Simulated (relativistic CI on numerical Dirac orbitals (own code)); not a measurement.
# Mt VIII: computed level list

Method of calculation: Dirac-Coulomb-Breit CI, separate exchange-only KLI orbitals for each configuration, a model potential for QED, unscaled Slater integrals (own radial code, finite nucleus).

Configuration list (outside the closed core [Xe] 4f14 5d10 6s2): 5f14 6p6 6d2, 5f14 6p6 6d 7s, 5f14 6p6 7s2, 5f14 6p6 6d 6f, 5f14 6p6 7s 7p, 5f14 6p6 6d 7p, 5f14 6p5 6d3, 5f14 6p6 6f 7s, 5f14 6p6 6f2, 5f14 6p6 7p2, 5f14 6p6 6d 6g, 5f14 6p6 6d 7d, 5f14 6p6 6d 8s, 5f14 6p6 5g 7s, 5f14 6p6 6f 7p, 5f14 6p6 5g2, 5f14 6p6 6d 8p, 5f13 6p6 6d3, 5f14 6p6 6d 5g, 5f14 6p6 6g 7s, 5f14 6p5 6d2 6f, 5f14 6p6 6d 7f, 5f14 6p6 6g2, 5f14 6p6 5g 7p, 5f14 6p6 6d 9s, 5f13 6p6 6d2 7s, 5f14 6p5 6d2 7s, 5f14 6p6 6d 9p, 5f13 6p6 6d2 5g, 5f14 6p6 6g 7p. Double excitations out of closed p, d and f shells are left out; levels of such configurations are missing from the list, as are those of other unlisted configurations, and high levels can miss mixing partners. These lack a partner that the ground configuration has and come out too high: 5f14 6p5 6d2 6f, 5f13 6p6 6d2 7s, 5f14 6p5 6d2 7s, 5f13 6p6 6d2 5g.

The lowest level is 5f14 6p6 6d2 3F_2, with 80 % of that term; Hund's rules for 5f14 6p6 6d2 give 3F with J = 2, in agreement.

```tsv
No.	Configuration	Term	J	E (cm⁻¹)	%	Landé g	jj configuration (%)
1	5f14 6p6 6d2	3F	2	0	80	0.741	6d3/2^2 (97)
2	5f14 6p6 6d2	3P	0	19122	81		6d3/2^2 (93)
3	5f14 6p6 6d2	3F	3	22401	99	1.083	6d3/2 6d5/2 (99)
4	5f14 6p6 6d2	3P	2	31728	43	1.161	6d3/2 6d5/2 (95)
5	5f14 6p6 6d2	3F	4	33344	54	1.135	6d3/2 6d5/2 (87)
6	5f14 6p6 6d2	3P	1	35701	99	1.501	6d3/2 6d5/2 (99)
7	5f14 6p6 6d2	1G	4	53611	54	1.115	6d5/2^2 (87)
8	5f14 6p6 6d2	3P	2	58193	55	1.264	6d5/2^2 (96)
9	5f14 6p6 6d2	1S	0	82876	80		6d5/2^2 (92)
10	5f14 6p6 6d 7s	3D	1	92506	100	0.498	6d3/2 7s (100)
11	5f14 6p6 6d 7s	3D	2	96369	80	1.133	6d3/2 7s (93)
12	5f14 6p6 6d 7s	3D	3	117857	100	1.334	6d5/2 7s (100)
13	5f14 6p6 6d 7s	1D	2	128292	77	1.033	6d5/2 7s (93)
14	5f14 6p6 6d 7p	3F°	2	176131	72	0.771	6d3/2 7p1/2 (99)
15	5f14 6p6 6d 7p	3D°	1	183238	56	0.791	6d3/2 7p1/2 (96)
16	5f14 6p6 7s2	1S	0	192230	97		closed (97)
17	5f14 6p6 6d 7p	3P°	2	206084	40	1.262	6d5/2 7p1/2 (98)
18	5f14 6p6 6d 7p	3F°	3	207946	49	1.122	6d5/2 7p1/2 (97)
19	5f14 6p6 6d 7p	3D°	2	247994	47	1.036	6d3/2 7p3/2 (98)
20	5f14 6p6 6d 7p	3P°	1	252212	47	1.070	6d3/2 7p3/2 (93)
21	5f14 6p6 6d 7p	3F°	3	252795	49	1.095	6d3/2 7p3/2 (96)
22	5f14 6p6 6d 7p	3P°	0	254981	80		6d3/2 7p3/2 (80)
23	5f14 6p6 7s 7p	3P°	0	264363	80		7s 7p1/2 (80)
24	5f14 6p6 7s 7p	3P°	1	272213	62	1.395	7s 7p1/2 (77)
25	5f14 6p6 6d 7p	3F°	4	276613	99	1.250	6d5/2 7p3/2 (99)
26	5f14 6p6 6d 7p	3P°	2	276991	51	1.262	6d5/2 7p3/2 (98)
27	5f14 6p6 6d 7p	3D°	3	277259	58	1.199	6d5/2 7p3/2 (96)
28	5f14 6p6 6d 7p	1P°	1	286543	54	1.146	6d5/2 7p3/2 (82)
29	5f14 6p6 6d 6f	3H°	4	327946	46	0.930	6d3/2 6f5/2 (77)
30	5f14 6p6 6d 6f	3F°	2	328259	59	0.812	6d3/2 6f5/2 (86)
31	5f14 6p6 6d 6f	3G°	3	329645	64	0.823	6d3/2 6f5/2 (71)
32	5f14 6p6 6d 6f	3H°	4	331830	40	0.975	6d3/2 6f7/2 (72)
33	6p5 6d3(4F)	5F°	2	333597	22	1.186	6p3/2^3 6d3/2^3 (71)
34	5f14 6p6 6d 6f	3F°	3	335088	44	1.122	6d3/2 6f7/2 (70)
35	6p5 6d3(4F)	5D°	1	336043	42	1.025	6p3/2^3 6d3/2^3 (74)
36	5f14 6p6 7s 7p	3P°	2	336466	49	1.366	7s 7p3/2 (49)
37	5f14 6p6 6d 6f	3H°	5	336853	73	1.050	6d3/2 6f7/2 (85)
38	6p5 6d3(4F)	5D°	0	340713	80		6p3/2^3 6d3/2^3 (70)
39	5f14 6p6 6d 6f	3D°	1	341918	47	0.830	6d3/2 6f5/2 (76)
40	5f14 6p6 7s 7p	3P°	2	343063	43	1.332	7s 7p3/2 (43)
41	6p5 6d3(4F)	5F°	3	344535	42	1.200	6p3/2^3 6d3/2^2 6d5/2 (62)
42	5f14 6p6 6d 6f	1G°	4	352297	38	1.017	6d5/2 6f5/2 (57)
43	6p5 6d3(2P)	3D°	3	352491	23	1.211	6p3/2^3 6d3/2^3 (49)
44	6p5 6d3(4P)	5S°	2	352940	32	1.536	6p3/2^3 6d3/2^2 6d5/2 (60)
45	6p5 6d3(4F)	5F°	4	353444	40	1.267	6p3/2^3 6d3/2^2 6d5/2 (74)
```

Energies count from the lowest computed level; ° marks odd parity. Percentages are summed over parent terms; the parents shown are those of the largest component, closed shells are left out there. Filled j subshells are mostly left out of the jj labels.

The mean weight of the leading LS term, summed over parents, in these 45 levels is 61 %, and that of the leading jj configuration (from the same eigenvectors) 84 %, so jj coupling describes them better and the LS labels are nominal.

At this charge configurations can still be misplaced by up to about 7 % of their energy. Terms inside the open d or f shell come out 10 to 20 % too wide with unscaled integrals. Levels and lines within the n = 5 or 6 shells can be off by up to 10 % or somewhat more, and those that change n by about 2 %, since core polarisation is missing.

LS names give the leading component of a level, which can be under half, so a name can repeat, a term be missing and a line seem to break the LS rules.

Cost: the run behind this took 7 s of wall time on one thread of Arm Neoverse V1. The host was shared, so the time is rough.
